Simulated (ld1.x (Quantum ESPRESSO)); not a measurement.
# Ba: RRKJ pseudisation with PBE, fully relativistic reference atom.

ld1.x (Quantum ESPRESSO) 7.5 was run on this input:

```
&input
   title='Ba', zed=56., rel=2, dft='PBE', iswitch=3,
   config='[Xe] 5d0 6s1 6p1', rel_dist='average',
   nld=5, rlderiv=3.15, eminld=-5.0, emaxld=5.0, deld=0.02
 /
 &inputp
   pseudotype=2, tm=.false., rho0=0.02, lloc=-1, rcloc=2.55,
   nlcc=.true., new_core_ps=.true., rcore=2.75,
   file_pseudopw='Ba.UPF', file_wfcaegen='ae.wfc', file_wfcncgen='nc.wfc', file_beta='beta', file_chi='chi'
 /
3
5S  1  0   2.00   0.00  2.90  2.90  0.0
5P  2  1   6.00   0.00  2.90  2.90  0.0
5D  3  2   0.00   0.00  2.70  2.70  0.0
 &test
   configts(1)='5s2 5p6 5d0 6s1 6p1'
 /
```

Command:

```bash
ld1.x < Ba.in > Ba.out
```

Output (shortened: banner, matrices, multipoles, cross overlaps and the repeated all-electron block are left out):

```
Program LD1 v.7.5
     --------------------------- All-electron run ----------------------------

     Ba
     dirac relativistic calculation

     atomic number is 56.00
     dft =PBE   lsd =0 sic =0 latt =0  beta=0.20 tr2=1.0E-14
     Exchange-correlation= PBE
                           (   1   4   3   4   0   0   0)
     mesh =1251 r(mesh) =  99.44933 a.u. xmin = -7.00 dx = 0.01250
     1 Ry =  13.60569312 eV, c = 137.03599908

     n l j   nl                  e(Ry)          e(Ha)          e(eV)
     Spin orbit split results
     1 0 0.5 1S 1( 2.00)     -2736.4304     -1368.2152    -37231.0317
     2 0 0.5 2S 1( 2.00)      -432.4216      -216.2108     -5883.3957
     2 1 0.5 2P 1( 2.00)      -407.3134      -203.6567     -5541.7808
     2 1 1.5 2P 1( 4.00)      -379.2558      -189.6279     -5160.0384
     3 0 0.5 3S 1( 2.00)       -91.3474       -45.6737     -1242.8444
     3 1 0.5 3P 1( 2.00)       -80.8145       -40.4072     -1099.5367
     3 1 1.5 3P 1( 4.00)       -75.3911       -37.6955     -1025.7478
     4 0 0.5 4S 1( 2.00)       -17.9913        -8.9957      -244.7845
     4 1 0.5 4P 1( 2.00)       -14.1632        -7.0816      -192.6997
     4 1 1.5 4P 1( 4.00)       -13.0329        -6.5164      -177.3216
     3 2 1.5 3D 1( 4.00)       -56.9220       -28.4610      -774.4628
     3 2 2.5 3D 1( 6.00)       -55.7660       -27.8830      -758.7346
     5 0 0.5 5S 1( 2.00)        -2.5561        -1.2780       -34.7774
     5 1 0.5 5P 1( 2.00)        -1.5646        -0.7823       -21.2871
     5 1 1.5 5P 1( 4.00)        -1.4115        -0.7058       -19.2051
     4 2 1.5 4D 1( 4.00)        -6.7831        -3.3915       -92.2885
     4 2 2.5 4D 1( 6.00)        -6.5910        -3.2955       -89.6748
     5 2 1.5 5D 1( 0.00)        -0.2138        -0.1069        -2.9084
     5 2 2.5 5D 1( 0.00)        -0.2038        -0.1019        -2.7724
     6 0 0.5 6S 1( 1.00)        -0.2797        -0.1398        -3.8054
     6 1 0.5 6P 1( 0.33)        -0.1351        -0.0675        -1.8375
     6 1 1.5 6P 1( 0.67)        -0.1244        -0.0622        -1.6925
     Averaged results
     1 0     1S 1( 2.00)     -2736.4304     -1368.2152    -37231.0317
     2 0     2S 1( 2.00)      -432.4216      -216.2108     -5883.3957
     2 1     2P 1( 6.00)      -388.6083      -194.3042     -5287.2859
     3 0     3S 1( 2.00)       -91.3474       -45.6737     -1242.8444
     3 1     3P 1( 6.00)       -77.1989       -38.5994     -1050.3441
     4 0     4S 1( 2.00)       -17.9913        -8.9957      -244.7845
     4 1     4P 1( 6.00)       -13.4097        -6.7048      -182.4476
     3 2     3D 1(10.00)       -56.2284       -28.1142      -765.0259
     5 0     5S 1( 2.00)        -2.5561        -1.2780       -34.7774
     5 1     5P 1( 6.00)        -1.4626        -0.7313       -19.8991
     4 2     4D 1(10.00)        -6.6678        -3.3339       -90.7203
     5 2     5D 1( 0.00)        -0.2078        -0.1039        -2.8268
     6 0     6S 1( 1.00)        -0.2797        -0.1398        -3.8054
     6 1     6P 1( 1.00)        -0.1279        -0.0640        -1.7408

     final scf error:  2.1E-15 reached in  22 iterations

     Etot =  -16278.512616 Ry,   -8139.256308 Ha, -221480.447148 eV

     Ekin =   17378.644401 Ry,    8689.322201 Ha,  236448.502616 eV
     Encl =  -39585.574200 Ry,  -19792.787100 Ha, -538589.174665 eV
     Eh   =    6324.758834 Ry,    3162.379417 Ha,   86052.727774 eV
     Exc  =    -396.341651 Ry,    -198.170825 Ha,   -5392.502872 eV

     normalization and overlap integrals

     s(1S/1S) =  1.000000  <r> =   0.0256  <r2> =    0.0009  r(max) =   0.0164
     s(2S/2S) =  1.000000  <r> =   0.1093  <r2> =    0.0141  r(max) =   0.0930
     s(2P/2P) =  1.000000  <r> =   0.0919  <r2> =    0.0104  r(max) =   0.0715
     s(2P/2P) =  1.000000  <r> =   0.0979  <r2> =    0.0117  r(max) =   0.0761
     s(3S/3S) =  1.000000  <r> =   0.2916  <r2> =    0.0973  r(max) =   0.2657
     s(3P/3P) =  1.000000  <r> =   0.2815  <r2> =    0.0921  r(max) =   0.2528
     s(3P/3P) =  1.000000  <r> =   0.2934  <r2> =    0.0999  r(max) =   0.2657
     s(4S/4S) =  1.000000  <r> =   0.6739  <r2> =    0.5126  r(max) =   0.6217
     s(4P/4P) =  1.000000  <r> =   0.6969  <r2> =    0.5526  r(max) =   0.6374
     s(4P/4P) =  1.000000  <r> =   0.7241  <r2> =    0.5964  r(max) =   0.6618
     s(3D/3D) =  1.000000  <r> =   0.2644  <r2> =    0.0826  r(max) =   0.2148
     s(3D/3D) =  1.000000  <r> =   0.2681  <r2> =    0.0848  r(max) =   0.2175
     s(5S/5S) =  1.000000  <r> =   1.6380  <r2> =    3.0157  r(max) =   1.4728
     s(5P/5P) =  1.000000  <r> =   1.8574  <r2> =    3.9116  r(max) =   1.6277
     s(5P/5P) =  1.000000  <r> =   1.9408  <r2> =    4.2732  r(max) =   1.6899
     s(4D/4D) =  1.000000  <r> =   0.7947  <r2> =    0.7339  r(max) =   0.6870
     s(4D/4D) =  1.000000  <r> =   0.8047  <r2> =    0.7524  r(max) =   0.6957
     s(5D/5D) =  1.000000  <r> =   3.3386  <r2> =   13.5414  r(max) =   2.3980
     s(5D/5D) =  1.000000  <r> =   3.4156  <r2> =   14.1847  r(max) =   2.4587
     s(6S/6S) =  1.000000  <r> =   4.7157  <r2> =   25.1093  r(max) =   4.1048
     s(6P/6P) =  1.000000  <r> =   6.0591  <r2> =   41.6041  r(max) =   5.2051
     s(6P/6P) =  1.000000  <r> =   6.2957  <r2> =   44.8844  r(max) =   5.4040

     ------------------------ End of All-electron run ------------------------

     --------------------- Generating NC pseudopotential ---------------------

      Generating local potential from pseudized AE potential:
      Matching radius rcloc =   2.5500

      Local pseudo, rcloc= 2.521 Estimated cut-off energy=     3.92 Ry

      Computing core charge for nlcc:

       r > 2.75 : true rho core
      Core charge pseudized with two Bessel functions
      Integrated core pseudo-charge :   1.43

     Fully relativistic calculation: |psi|^2

     Wfc 5S LC norm =  0.99982337 SC norm =  0.00017652 missing  0.00000011

     Wfc 5P LC norm =  0.99986233 SC norm =  0.00013754 missing  0.00000013

     Wfc 5P LC norm =  0.99987322 SC norm =  0.00012619 missing  0.00000059

     Wfc 5D LC norm =  0.99995401 SC norm =  0.00004587 missing  0.00000012

     Wfc 5D LC norm =  0.99995598 SC norm =  0.00003990 missing  0.00000411

      Wfc   5S  rcut= 2.929  Estimated cut-off energy=        6.63 Ry
      Using 4 Bessel functions for this wfc, rho(0) = 0.020
      This function has    0 nodes for 0 < r <    2.929

      Wfc   5P  rcut= 2.929  Estimated cut-off energy=       21.53 Ry
      This function has    0 nodes for 0 < r <    2.929

      Wfc   5P  rcut= 2.929  Estimated cut-off energy=       21.43 Ry
      This function has    0 nodes for 0 < r <    2.929

      Wfc   5D  rcut= 2.717  Estimated cut-off energy=       31.28 Ry
      This function has    0 nodes for 0 < r <    2.717

      Wfc   5D  rcut= 2.717  Estimated cut-off energy=       31.25 Ry
      This function has    0 nodes for 0 < r <    2.717

     ------------------- End of pseudopotential generation -------------------

     Computing logarithmic derivative in   3.13747
     Message from routine compute phi:
     negative determinant

      ld=  -0.167036 f2ae  0.059025 faenor  0.602792
     Message from routine compute phi:
     negative determinant

      ld=  -0.066036 f2ae -0.051402 faenor  0.477351
     Computing logarithmic derivative in   3.13747
     Computing the partial wave expansion
     R is outside the sphere for l=    0 j= 0.50
     R is outside the sphere for l=    1 j= 0.50
     R is outside the sphere for l=    1 j= 1.50
     R is outside the sphere for l=    2 j= 1.50
     R is outside the sphere for l=    2 j= 2.50

     ---------------------- Testing the pseudopotential ----------------------

     Ba
     dirac relativistic calculation

     atomic number is 56.00   valence charge is 10.00
     dft =PBE   lsd =0 sic =0 latt =0  beta=0.20 tr2=1.0E-14
     mesh =1251 r(mesh) =  99.44933 xmin = -7.00 dx = 0.01250

     n l  j  nl             e AE (Ry)       e PS (Ry)    De AE-PS (Ry)
     1 0 0.5 5S   1( 2.00)       -2.55609       -2.55609       -0.00000
     2 1 0.5 5P   1( 2.00)       -1.56457       -1.56457       -0.00000
     2 1 1.5 5P   1( 4.00)       -1.41155       -1.41155       -0.00000
     3 2 1.5 5D   1( 0.00)       -0.21376       -0.21376       -0.00000
     3 2 2.5 5D   1( 0.00)       -0.20377       -0.20377        0.00000
     2 0 0.5 6S   1( 1.00)       -0.27969       -0.27781       -0.00188
     3 1 0.5 6P   1( 0.33)       -0.13505       -0.13640        0.00135
     3 1 1.5 6P   1( 0.67)       -0.12440       -0.12583        0.00144

     eps = 1.1E-15  iter = 12

     Etot =  -16278.512616 Ry,   -8139.256308 Ha, -221480.447148 eV
     Etotps =   -51.227732 Ry,     -25.613866 Ha,    -696.988805 eV

     Ekin =      11.914496 Ry,       5.957248 Ha,     162.104981 eV
     Encl =     -99.406375 Ry,     -49.703187 Ha,   -1352.492628 eV
     Ehrt =      38.929680 Ry,      19.464840 Ha,     529.665280 eV
     Ecxc =      -6.946931 Ry,      -3.473466 Ha,     -94.517811 eV
     (Ecc =      -0.110672 Ry,      -0.055336 Ha,      -1.505768 eV)
     Epseu=       4.281397 Ry,       2.140699 Ha,      58.251374 eV

     ---------------------- End of pseudopotential test ----------------------
```

ld1.x takes every shell without a wave as core, so the model core holds the 6p, 6s electrons as well and exchange and correlation see them twice. This cancels in the reference configuration, but the file is broken for other ones, and its errors say nothing about a proper core correction.

Generation and configuration tests took about 2.4 s on one core of a shared server CPU.
